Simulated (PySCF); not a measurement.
Compound: C2H11NSi3.
Atom-mapped SMILES: `[SiH3:1][NH:2][SiH:3]1[CH2:4][SiH2:5][CH2:6]1` (hydrogens: H7, H8, H9 on Si1; H10 on N2; H11 on Si3; H12, H13 on C4; H14, H15 on Si5; H16, H17 on C6)

Torsions of this conformer, `[SiH3:1][NH:2][SiH:3]1[CH2:4][SiH2:5][CH2:6]1`: Si1–N2–Si3–C4 -28°.

The closed-shell ground state was solved at several levels (PySCF, density fitting, gas phase, non-relativistic). Geometry: PBE0-D3(BJ)/def2-SVP, one conformer, isolated molecule.

```json
{"level": "B3LYP/def2-SVPD", "basis functions": "220", "total energy (Eh)": "-1005.8108", "HOMO (eV)": "-6.99", "LUMO (eV)": "-0.25", "gap (eV)": "6.74", "dipole (D)": "1.04"}
{"level": "mPW1PW91/pcSseg-1", "basis functions": "178", "total energy (Eh)": "-1006.0659", "HOMO (eV)": "-7.23", "LUMO (eV)": "0.21", "gap (eV)": "7.44", "dipole (D)": "1.03"}
```

Estimate the row for PBE0/pcSseg-1, a basis of 178 functions; the other rows only guide the guess.

Total energy -1005.5299 Eh, HOMO -7.20 eV, LUMO 0.20 eV, gap 7.40 eV, dipole 1.05 D.

Over all these levels, which gives the widest orbital gap and which the narrowest?

mPW1PW91/pcSseg-1 (global hybrid, 25 % exact exchange) has the widest, 7.44 eV, and B3LYP/def2-SVPD (global hybrid, 20 % exact exchange) the narrowest, 6.74 eV. Functional and basis both differ between the two, so the spread mixes both effects.

How far do the dipole and the HOMO energy spread over the levels?

The dipole runs from 1.03 to 1.05 D (mean 1.04 D) and the HOMO from -7.23 to -6.99 eV.

Wall time of the runs with 17 atoms in the input: mPW1PW91/pcSseg-1 NMR shielding, 42 s; PBE0/pcSseg-1 NMR shielding, 45 s; TDDFT B3LYP/def2-SVPD, 4.7 min. They ran on one thread of Arm Neoverse N1. Each time covers all that its run computed. The hosts were shared with other jobs, which can slow a run.
